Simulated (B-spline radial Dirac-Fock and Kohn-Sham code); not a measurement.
Scattering functions of Po⁶⁵⁺

System: Po⁶⁵⁺, configuration [Ar] 3d1.

Input of the calculation (task.json; shells as n, l, electrons):

```json
{"items": [{
  "Z": 84,
  "q": 65,
  "cfg": [[1, 0, 2], [2, 0, 2], [2, 1, 6], [3, 0, 2], [3, 1, 6], [3, 2, 1]],
  "A": 209,
  "rrms": 5.5628,
  "do": ["scatter"],
  "s": [0.0, 0.05, 0.1, 0.15, 0.2, 0.25, 0.3, 0.35, 0.4, 0.45, 0.5, 0.6, 0.7, 0.8, 0.9, 1.0, 1.1, 1.2, 1.4, 1.6, 1.8, 2.0, 2.5, 3.0, 3.5, 4.0, 5.0, 6.0],
  "pz": [0, 0.1, 0.2, 0.3, 0.4, 0.5, 0.6, 0.8, 1.0, 1.2, 1.4, 1.6, 1.8, 2.0, 2.5, 3.0, 4.0, 5.0, 7.0, 10.0, 15.0, 20.0, 30.0, 40.0, 60.0, 100.0],
  "hv_scatter": [2000, 10000, 17479.3, 20000, 100000, 200000, 500000, 1000000]
}]}
```

Run with: `python xray_run.py task.json out`

Calculated with a radial B-spline solver, using Dirac-Fock densities. f₀ is the Fourier transform of the spherical electron density, S the Waller-Hartree incoherent function, and s = sin θ/λ.

```tsv
s (Å⁻¹)	f₀	S
0	19.000	0.000
0.05	18.995	0.006
0.1	18.979	0.023
0.15	18.952	0.051
0.2	18.915	0.091
0.25	18.867	0.142
0.3	18.809	0.203
0.35	18.741	0.276
0.4	18.662	0.358
0.45	18.574	0.451
0.5	18.476	0.553
0.6	18.253	0.785
0.7	17.995	1.050
0.8	17.703	1.345
0.9	17.382	1.666
1	17.034	2.009
1.1	16.663	2.369
1.2	16.271	2.742
1.4	15.439	3.515
1.6	14.566	4.300
1.8	13.677	5.075
2	12.796	5.826
2.5	10.744	7.536
3	9.050	8.975
3.5	7.766	10.162
4	6.840	11.135
5	5.675	12.624
6	4.880	13.752
```

f₀ starts at the number of electrons, 19, and has fallen to half at s ≈ 2.87 Å⁻¹. The sum of ⟨r²⟩ over the electrons is 0.2904 bohr².
